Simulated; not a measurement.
Correlation energies of C₃H₁₁AlFN (`C[NH2+][Al-]([CH3])([CH3])[F]`) by basis set

```
atom   x (Å)   y (Å)   z (Å)
  C1  -1.565  -0.579  -1.112
  N2  -1.405   0.099   0.181
 Al3   0.515   0.426   0.807
  C4   1.243   1.619  -0.576
  C5   1.232  -1.392   1.030
  F6   0.046   1.190   2.237
  H7  -1.074   0.014  -1.884
  H8  -2.613  -0.720  -1.381
  H9  -1.073  -1.550  -1.064
 H10  -1.860  -0.428   0.921
 H11  -1.859   1.008   0.168
 H12   1.378   1.119  -1.542
 H13   0.619   2.504  -0.749
 H14   2.230   1.993  -0.285
 H15   2.220  -1.364   1.502
 H16   1.363  -1.917   0.077
 H17   0.604  -2.023   1.670
```

The species carries charge 0 and has multiplicity 1. The structure was optimised at the PBE0-D4/def2-TZVP level. It is one conformer, not always the lowest. Frozen core, restricted reference, the Gaussian-basis code of the program.

| basis | HF (Eh) | MP2 corr. | CCSD corr. | (T) | CCSD(T) total |
| --- | --- | --- | --- | --- | --- |
| def2-SVP | ? | ? | -0.94402 | -0.02198 | ? |
| def2-TZVPP | -516.06541 | -1.10192 | – | – | – |
| def2-QZVPP | ? | ? | – | – | – |

Question: Fill in the withheld values. (An estimate is asked.)

Answer: Computed: def2-SVP HF (Eh): -515.65772; def2-SVP MP2 corr.: -0.87485; def2-SVP CCSD(T) total: -516.62372; def2-QZVPP HF (Eh): -516.08621; def2-QZVPP MP2 corr.: -1.18248.

Wall-clock times of runs on this molecule (17 atoms): PBE0-D4/def2-SVP single point, 1.6 s; PBE0-D4/def2-TZVPP single point, 4.6 s; MP2/def2-TZVPP single point, 6 s; CCSD(T)/def2-SVP single point, 19 s; PBE0-D4/def2-TZVP relaxation, 41 s; MP2/def2-QZVPP single point, 47 s. They ran on 4 threads of Arm Neoverse V2. The hosts were shared, and the program was a development build.
